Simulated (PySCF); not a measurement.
Symmetry of computed structures. Method used: PBE0/pcSseg-1 in PySCF (dipole) on a GFN2-xTB geometry, gas phase. The symmetry is that of the one conformer found, every atom within 0.08 Å of its image; none is proved a minimum here.

(1) `[CH3:1][CH2:2][Si:3]([PH2:4])([PH2:5])[O:6][SiH3:7]` with C1–C2–Si3–P4 49°, C2–Si3–P4–H 70° and 163°, C2–Si3–P5–H -170° and -77°, C2–Si3–O6–Si7 -51°: symmetry, top, dipole?

(2) Point group, rotor type and polarity of `[CH3:1][CH2:2][CH2:3][C@:4]([CH3:5])([O:6][CH3:7])[C:8]([NH2:9])=[O:10]` with C1–C2–C3–C4 -176°, C2–C3–C4–C5 177°, C3–C4–O6–C7 168°, C3–C4–C8–N9 95°, C4–C8–N9–H -4° and -176°?

(3) `[CH3:1][CH2:2][O:3]/[CH:4]=[CH:5]/[F:6]` with C1–C2–O3–C4 180°, C2–O3–C4–C5 0°: symmetry, top, dipole?

## Answers

(1) C1; asymmetric top; symmetry number 1; this conformer is chiral (no improper operation); dipole 0.61 D; A, B, C = 1044, 896.1, 733.7 MHz.

(2) C1; asymmetric top; symmetry number 1; this conformer is chiral (no improper operation); dipole 2.88 D; A, B, C = 1585, 977.6, 872.0 MHz.

(3) Cs; near-prolate asymmetric top; symmetry number 1; 2 operations, which sort the 13 atoms into 11 sets; dipole 2.40 D, in the ab plane, which is the mirror; A, B, C = 15655, 1458, 1356 MHz; heavy atoms equivalent by symmetry: none.

Run times: 3 timed runs behind this (PBE0/pcSseg-1 NMR shielding; inputs of 13 to 25 atoms) needed 15 to 86 s of wall time each, on one thread of Arm Neoverse N1 (where recorded). Some hosts were shared, so the times are rough.
